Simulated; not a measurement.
## Nudged elastic band run: CH$_{5}$AlFO$_{3}$Sb

The input (input.yaml):

```yaml
crystal:
  periodic: [false, false, false]
  atoms:
    - { symbol: O, position_ang: [-0.348104, 0.592979, 1.862634] }
    - { symbol: C, position_ang: [-0.194507, 1.069104, 0.584944] }
    - { symbol: F, position_ang: [0.586972, 2.167486, 0.667784] }
    - { symbol: O, position_ang: [-1.306707, 1.246115, -0.097716] }
    - { symbol: Al, position_ang: [-0.910144, 0.103817, -1.48174] }
    - { symbol: O, position_ang: [0.556837, 0.102461, -0.192915] }
    - { symbol: Sb, position_ang: [1.914124, -1.103212, 0.791356] }
    - { symbol: H, position_ang: [-1.287732, 0.398554, 1.968065] }
    - { symbol: H, position_ang: [-0.49811, 0.770296, -2.859386] }
    - { symbol: H, position_ang: [-1.658068, -1.298817, -1.405476] }
    - { symbol: H, position_ang: [0.797338, -2.402902, 0.934023] }
    - { symbol: H, position_ang: [2.4251, -1.700981, -0.737474] }
basis:
  gaussian: { orbitals: def2-SVP }
hamiltonian:
  xc: pbe0
neb:
  order_check: false
  images: 7
  f_tol: 0.05
  max_iterations: 31
  final_atoms:
    - { symbol: O, position_ang: [-0.51199664, 0.35771422, 1.81730274] }
    - { symbol: C, position_ang: [-0.21423823, 0.883319, 0.58284009] }
    - { symbol: F, position_ang: [0.7541308, 1.80295655, 0.7717871] }
    - { symbol: O, position_ang: [-1.24415124, 1.32257781, -0.11291746] }
    - { symbol: Al, position_ang: [-0.99949413, 0.23925338, -1.57412674] }
    - { symbol: O, position_ang: [0.37450538, -0.1529959, -0.24081466] }
    - { symbol: Sb, position_ang: [1.19052338, -1.80609577, 0.71110118] }
    - { symbol: H, position_ang: [-1.47514924, 0.35425448, 1.88539967] }
    - { symbol: H, position_ang: [-0.41987352, 0.92224597, -2.88055434] }
    - { symbol: H, position_ang: [-1.97533366, -1.0189238, -1.63669293] }
    - { symbol: H, position_ang: [2.45087095, -0.86913514, 1.40211338] }
    - { symbol: H, position_ang: [2.14720515, -2.09027079, -0.69133902] }
  initial_path:
    images:
      - { positions_ang: [[-0.348104, 0.592979, 1.862634], [-0.194507, 1.069104, 0.584944], [0.586972, 2.167486, 0.667784], [-1.306707, 1.246115, -0.097716], [-0.910144, 0.103817, -1.48174], [0.556837, 0.102461, -0.192915], [1.914124, -1.103212, 0.791356], [-1.287732, 0.398554, 1.968065], [-0.49811, 0.770296, -2.859386], [-1.658068, -1.298817, -1.405476], [0.797338, -2.402902, 0.934023], [2.4251, -1.700981, -0.737474]] }
      - { positions_ang: [[-0.36465758, 0.49694144, 1.87358009], [-0.21717285, 0.85794435, 0.56357338], [0.59349367, 1.92721289, 0.53093219], [-1.34338266, 1.05659067, -0.1009017], [-1.0375593, 0.22120789, -1.60764496], [0.46089853, -0.18264572, -0.11428796], [1.94899581, -1.17519131, 0.82227283], [-1.13400972, 0.59928657, 2.00543171], [-0.65185192, 1.07683211, -2.8037377], [-1.6429571, -1.15900621, -1.75935821], [0.98516514, -1.9834335, 1.32429877], [2.48003697, -1.79083916, -0.70005944]] }
      - { positions_ang: [[-0.38121115, 0.40090388, 1.88452618], [-0.23983869, 0.6467847, 0.54220276], [0.60001535, 1.68693978, 0.39408038], [-1.38005832, 0.86706634, -0.10408741], [-1.16497461, 0.33859878, -1.73354992], [0.36496007, -0.46775244, -0.03566093], [1.98386763, -1.24717063, 0.85318965], [-0.98028744, 0.80001913, 2.04279843], [-0.80559384, 1.38336821, -2.7480894], [-1.62784621, -1.01919543, -2.11324042], [1.17299227, -1.56396501, 1.71457454], [2.53497395, -1.88069733, -0.66264488]] }
      - { positions_ang: [[-0.39776473, 0.30486632, 1.89547227], [-0.26250454, 0.43562505, 0.52083214], [0.60653702, 1.44666667, 0.25722857], [-1.41673398, 0.67754202, -0.10727311], [-1.29238991, 0.45598967, -1.85945487], [0.2690216, -0.75285916, 0.04296611], [2.01873944, -1.31914994, 0.88410648], [-0.82656516, 1.0007517, 2.08016514], [-0.95933577, 1.68990432, -2.6924411], [-1.61273531, -0.87938464, -2.46712263], [1.36081941, -1.14449651, 2.10485032], [2.58991092, -1.97055549, -0.62523032]] }
      - { positions_ang: [[-0.4143183, 0.20882876, 1.90641837], [-0.28517039, 0.2244654, 0.49946152], [0.6130587, 1.20639355, 0.12037676], [-1.45340964, 0.48801769, -0.11045882], [-1.41980522, 0.57338056, -1.98535983], [0.17308314, -1.03796587, 0.12159314], [2.05361126, -1.39112925, 0.91502331], [-0.67284289, 1.20148427, 2.11753185], [-1.11307769, 1.99644042, -2.6367928], [-1.59762442, -0.73957386, -2.82100484], [1.54864655, -0.72502801, 2.49512609], [2.64484789, -2.06041366, -0.58781576]] }
      - { positions_ang: [[-0.43873789, 0.24605013, 1.88413946], [-0.26743735, 0.3891788, 0.52030616], [0.64832672, 1.3555343, 0.28322935], [-1.40109504, 0.69665772, -0.11107348], [-1.31472745, 0.48984876, -1.88255156], [0.2234387, -0.81672338, 0.03099119], [1.83783929, -1.49487088, 0.86404278], [-0.87341947, 0.98967682, 2.05949881], [-0.93977665, 1.72789181, -2.69773318], [-1.69205173, -0.80941134, -2.52492686], [1.77420265, -0.76105479, 2.22187291], [2.52043721, -2.06787794, -0.61369657]] }
      - { positions_ang: [[-0.46315747, 0.28327149, 1.86186055], [-0.24970431, 0.5538922, 0.54115081], [0.68359475, 1.50467505, 0.44608193], [-1.34878044, 0.90529775, -0.11168814], [-1.20964967, 0.40631697, -1.77974329], [0.27379426, -0.59548089, -0.05961076], [1.62206732, -1.59861251, 0.81306224], [-1.07399606, 0.77786937, 2.00146576], [-0.7664756, 1.4593432, -2.75867357], [-1.78647904, -0.87924883, -2.22884889], [1.99975875, -0.79708157, 1.94861974], [2.39602652, -2.07534223, -0.63957739]] }
      - { positions_ang: [[-0.48757705, 0.32049285, 1.83958165], [-0.23197127, 0.7186056, 0.56199545], [0.71886277, 1.6538158, 0.60893452], [-1.29646584, 1.11393778, -0.1123028], [-1.1045719, 0.32278517, -1.67693502], [0.32414982, -0.37423839, -0.15021271], [1.40629535, -1.70235414, 0.76208171], [-1.27457265, 0.56606193, 1.94343271], [-0.59317456, 1.19079458, -2.81961395], [-1.88090635, -0.94908631, -1.93277091], [2.22531485, -0.83310835, 1.67536656], [2.27161584, -2.08280651, -0.6654582]] }
      - { positions_ang: [[-0.51199664, 0.35771422, 1.81730274], [-0.21423823, 0.883319, 0.58284009], [0.7541308, 1.80295655, 0.7717871], [-1.24415124, 1.32257781, -0.11291746], [-0.99949413, 0.23925338, -1.57412674], [0.37450538, -0.1529959, -0.24081466], [1.19052338, -1.80609577, 0.71110118], [-1.47514924, 0.35425448, 1.88539967], [-0.41987352, 0.92224597, -2.88055434], [-1.97533366, -1.0189238, -1.63669293], [2.45087095, -0.86913514, 1.40211338], [2.14720515, -2.09027079, -0.69133902]] }
```

Launched with:

```bash
$ dft run input.yaml --threads 2 --pin off --max-ram 3072MiB --backend cpu --events-out ev --progress --plain --runs-dir out
```

Output, in part (warnings, iteration lines):

```
NEB end point (image 0): max|allowed force component| = 9.475e-3 eV/Å (the criterion of neb.relax_end_points is 1.000e-2)
NEB end point (image 8): max|allowed force component| = 9.534e-3 eV/Å (the criterion of neb.relax_end_points is 1.000e-2)
NEB iter   1: max|band force component| = 2.302e1 eV/Å  barrier→ = 8.0953 eV  barrier← = 8.0550 eV  Δτ_max = 0.2000 Å  (304 SCF iters)
NEB iter   2: max|band force component| = 4.227e0 eV/Å  barrier→ = 3.9629 eV  barrier← = 3.9225 eV  Δτ_max = 0.2000 Å  (250 SCF iters)
NEB iter   3: max|band force component| = 2.345e0 eV/Å  barrier→ = 3.1452 eV  barrier← = 3.1049 eV  Δτ_max = 0.2000 Å  (220 SCF iters)
NEB iter   4: max|band force component| = 1.938e0 eV/Å  barrier→ = 2.4966 eV  barrier← = 2.4562 eV  Δτ_max = 0.1994 Å  (212 SCF iters)
NEB iter   5: max|band force component| = 2.141e0 eV/Å  barrier→ = 1.7709 eV  barrier← = 1.7305 eV  Δτ_max = 0.1985 Å  (213 SCF iters)
NEB iter   6: max|band force component| = 1.083e0 eV/Å  barrier→ = 1.5779 eV  barrier← = 1.5375 eV  Δτ_max = 0.2000 Å  (219 SCF iters)
NEB iter   7: max|band force component| = 1.545e0 eV/Å  barrier→ = 1.2196 eV  barrier← = 1.1793 eV  Δτ_max = 0.2000 Å  (217 SCF iters)
NEB iter   8: max|band force component| = 1.761e0 eV/Å  barrier→ = 0.8253 eV  barrier← = 0.7849 eV  Δτ_max = 0.2000 Å  (227 SCF iters)
NEB iter   9: max|band force component| = 5.894e0 eV/Å  barrier→ = 0.8083 eV  barrier← = 0.7679 eV  Δτ_max = 0.1001 Å  (220 SCF iters)
NEB iter  10: max|band force component| = 1.484e0 eV/Å  barrier→ = 0.7881 eV  barrier← = 0.7478 eV  Δτ_max = 0.2000 Å  (217 SCF iters)
NEB iter  11: max|band force component| = 1.331e0 eV/Å  barrier→ = 0.7856 eV  barrier← = 0.7453 eV  Δτ_max = 0.2000 Å  (218 SCF iters)
NEB iter  12: max|band force component| = 4.216e0 eV/Å  barrier→ = 0.8307 eV  barrier← = 0.7904 eV  Δτ_max = 0.1001 Å  (224 SCF iters)
NEB iter  13: max|band force component| = 1.741e0 eV/Å  barrier→ = 0.7661 eV  barrier← = 0.7258 eV  Δτ_max = 0.2000 Å  (214 SCF iters)
NEB iter  14: max|band force component| = 1.232e0 eV/Å  barrier→ = 0.7678 eV  barrier← = 0.7275 eV  Δτ_max = 0.2000 Å  (211 SCF iters)
NEB iter  15: max|band force component| = 7.245e-1 eV/Å  barrier→ = 0.7733 eV  barrier← = 0.7329 eV  Δτ_max = 0.1847 Å  (218 SCF iters)
NEB iter  16: max|band force component| = 8.062e-1 eV/Å  barrier→ = 0.7582 eV  barrier← = 0.7179 eV  Δτ_max = 0.0924 Å  (219 SCF iters)
NEB iter  17: max|band force component| = 5.192e-1 eV/Å  barrier→ = 0.7478 eV  barrier← = 0.7075 eV  Δτ_max = 0.0928 Å  (217 SCF iters)
NEB iter  18: max|band force component| = 4.531e-1 eV/Å  barrier→ = 0.7464 eV  barrier← = 0.7060 eV  CI = image 6  Δτ_max = 0.0923 Å  (213 SCF iters)
NEB iter  19: max|band force component| = 5.308e-1 eV/Å  barrier→ = 0.7591 eV  barrier← = 0.7188 eV  CI = image 6  Δτ_max = 0.0462 Å  (215 SCF iters)
NEB iter  20: max|band force component| = 5.576e-1 eV/Å  barrier→ = 0.7601 eV  barrier← = 0.7197 eV  CI = image 6  Δτ_max = 0.0925 Å  (219 SCF iters)
NEB iter  21: max|band force component| = 3.681e-1 eV/Å  barrier→ = 0.7492 eV  barrier← = 0.7089 eV  CI = image 6  Δτ_max = 0.0920 Å  (212 SCF iters)
NEB iter  22: max|band force component| = 3.038e-1 eV/Å  barrier→ = 0.7405 eV  barrier← = 0.7002 eV  CI = image 6  Δτ_max = 0.0918 Å  (213 SCF iters)
NEB iter  23: max|band force component| = 4.031e-1 eV/Å  barrier→ = 0.7417 eV  barrier← = 0.7014 eV  CI = image 6  Δτ_max = 0.0460 Å  (214 SCF iters)
NEB iter  24: max|band force component| = 3.476e-1 eV/Å  barrier→ = 0.7357 eV  barrier← = 0.6953 eV  CI = image 6  Δτ_max = 0.0461 Å  (221 SCF iters)
NEB iter  25: max|band force component| = 2.560e-1 eV/Å  barrier→ = 0.7314 eV  barrier← = 0.6911 eV  CI = image 6  Δτ_max = 0.0460 Å  (221 SCF iters)
NEB iter  26: max|band force component| = 1.566e-1 eV/Å  barrier→ = 0.7266 eV  barrier← = 0.6862 eV  CI = image 6  Δτ_max = 0.0460 Å  (219 SCF iters)
NEB iter  27: max|band force component| = 1.663e-1 eV/Å  barrier→ = 0.7219 eV  barrier← = 0.6815 eV  CI = image 6  Δτ_max = 0.0460 Å  (214 SCF iters)
NEB iter  28: max|band force component| = 1.592e-1 eV/Å  barrier→ = 0.7182 eV  barrier← = 0.6778 eV  CI = image 6  Δτ_max = 0.0461 Å  (217 SCF iters)
NEB iter  29: max|band force component| = 1.747e-1 eV/Å  barrier→ = 0.7135 eV  barrier← = 0.6731 eV  CI = image 6  Δτ_max = 0.0230 Å  (219 SCF iters)
NEB iter  30: max|band force component| = 1.530e-1 eV/Å  barrier→ = 0.7107 eV  barrier← = 0.6703 eV  CI = image 6  Δτ_max = 0.0230 Å  (215 SCF iters)
NEB iter  31: max|band force component| = 1.195e-1 eV/Å  barrier→ = 0.7077 eV  barrier← = 0.6673 eV  CI = image 6  Δτ_max = 0.0230 Å  (216 SCF iters)
Error: NEB band did not converge after 31 iterations: max|band force component| = 1.20e-1 eV/Å (threshold 5.0e-2); raise `neb.max_iterations` in a new run, which can start from the last band evaluated (`neb.initial_path`, with `crystal.atoms` and `neb.final_atoms` set to its first and last images), …
```

It did not converge within its limit. The band didn't meet its force threshold, so its energies are provisional: the largest band force was still 0.12 eV/Å, and over the last iterations the top stayed at 0.71 eV. Neighbouring images lie up to 2.0 Å apart, so the band is torn or far too coarse. Inner images lie below an end point, which means an intermediate or an end that isn't the lowest structure nearby.

Final band (atoms are numbered from 1 in the order of the input):

```tsv
image	path coordinate (Å)	energy (eV)	height of Sb7 over the plane of its neighbours (Å)
0	0.00	0.00	1.04
1	2.00	0.35	1.01
2	4.00	0.66	1.03
3	6.01	-0.97	1.05
4	8.02	-0.99	1.05
5	10.03	-0.93	-1.02
6	12.05	0.71	-0.99
7	13.90	0.51	-1.02
8	15.75	0.04	-1.04
```

The run took 23 min on 2 threads of Arm Neoverse V1 (shared host), peak memory 0.46 GiB.
